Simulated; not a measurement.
Co(NO)(CO)2(CNMe) (C₄H₃CoN₂O₃) was relaxed with r2SCAN-D4 (def2-SVP) in these states: neutral singlet, neutral triplet. The geometries follow in no particular order.

A:

```xyz
13

Co    0.6650    0.6933   -1.1704
N    -0.1899    0.8034   -2.5674
O    -0.7673    0.8958   -3.5682
C     1.1290    2.2410   -0.4200
O     1.4251    3.2537    0.0406
C     2.2028   -0.1995   -1.2766
O     3.1968   -0.7718   -1.3760
C    -0.2131   -0.1655    0.1914
N    -0.8019   -0.7182    1.0483
C    -1.5166   -1.3744    2.0668
H    -2.4034   -0.7869    2.3516
H    -0.8801   -1.5032    2.9559
H    -1.8465   -2.3676    1.7241
```

B:

```csv
atom,x (Å),y (Å),z (Å)
Co1,-0.509,-0.873,1.233
N2,0.558,-0.325,2.576
O3,0.713,-0.546,3.724
C4,-2.243,-0.388,1.215
O5,-3.353,-0.084,1.207
C6,-0.293,-2.505,0.507
O7,-0.160,-3.550,0.043
C8,0.139,0.188,-0.177
N9,0.548,0.851,-1.058
C10,1.049,1.647,-2.105
H11,0.867,2.712,-1.894
H12,0.552,1.385,-3.052
H13,2.132,1.488,-2.219
```

Q: Judge from the bond lengths which geometry belongs to which state (an estimate).

A: A is the neutral singlet (Co1–N2 1.642 Å, Co1–C8 1.834 Å, N2–O3 1.159 Å); B is the neutral triplet (Co1–N2 1.801 Å, Co1–C8 1.880 Å, N2–O3 1.179 Å).

Of two timed runs behind this (r2SCAN-D4/def2-SVP relaxation; inputs of 13 atoms), the shorter needed 26 s of wall time and the longer 2.2 min, on 4 threads of Arm Neoverse V1. Launch command: `dft run in.yaml --threads 4 --pin off --events-out ev --progress --plain --max-ram 4787MiB`. The hosts were shared, and the program was a development build.
